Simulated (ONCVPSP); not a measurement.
## How hard is this Ga ONCV potential?

Ga (Z = 31), optimised norm-conserving Vanderbilt (ONCV), made with ONCVPSP 4.0.1 (PBE, scalar-relativistic). Core [Ne], reference 3s2 3p6 3d10 4s1 (charge +2). Waves: 3s+4s: rc 1.25 bohr, ncon 4, nbas 7, qcut 9 1/bohr, 2 projectors; 3p: rc 0.80 bohr, ncon 5, nbas 10, qcut 21.3 1/bohr, 2 projectors, debl 2.1 Ha; 3d: rc 1.05 bohr, ncon 4, nbas 9, qcut 12.9 1/bohr, 3 projectors, debl 1.2 Ha. Local part: polynomial inside 0.80 bohr (lpopt 5, dvloc0 1 Ha). Core correction: Teter function, fcfact 4.25, rcfact 1.7.

In the p channel the program set the typed energies aside and used -4.380, 0.250 Ha. In the d channel the program set the typed energies aside and used -1.446, 0.250, 1.450 Ha.

Question: For each optimised wave give the share of its norm inside rc, the residual kinetic energy above qcut (Ha) and the cutoffs (Ha) for errors of 10, 1, 0.1 and 0.01 mHa per electron.

Answer:

```json
{"wave": "3s", "norm inside rc": "0.978", "residual KE": "4.9e-06", "10 mHa": "15.5", "1 mHa": "19.4", "0.1 mHa": "24.2", "0.01 mHa": "37.9"}
{"wave": "4s", "norm inside rc": "0.101", "residual KE": "3.7e-05", "10 mHa": "12.3", "1 mHa": "17.6", "0.1 mHa": "36.2", "0.01 mHa": "78.4"}
{"wave": "3p", "norm inside rc": "0.717", "residual KE": "6.4e-08", "10 mHa": "96.7", "1 mHa": "135.1", "0.1 mHa": "164.4", "0.01 mHa": "187.1"}
{"wave": "p projector 2", "norm inside rc": "0.018", "residual KE": "2.8e-09", "10 mHa": "28.6", "1 mHa": "81.9", "0.1 mHa": "125.5", "0.01 mHa": "155.6"}
{"wave": "3d", "norm inside rc": "0.777", "residual KE": "2.6e-04", "10 mHa": "66.6", "1 mHa": "77.0", "0.1 mHa": "141.4", "0.01 mHa": "287.7"}
{"wave": "d projector 2", "norm inside rc": "0.057", "residual KE": "8.6e-05", "10 mHa": "58.9", "1 mHa": "72.5", "0.1 mHa": "82.7", "0.01 mHa": "149.8"}
{"wave": "d projector 3", "norm inside rc": "0.036", "residual KE": "1.3e-04", "10 mHa": "59.7", "1 mHa": "73.9", "0.1 mHa": "85.1", "0.01 mHa": "150.6"}
```

The occupied waves need 135 Ha and 164 Ha for 1 and 0.1 mHa.

The ONCVPSP run behind this took 5.5 s of wall time on one thread (processor not recorded).
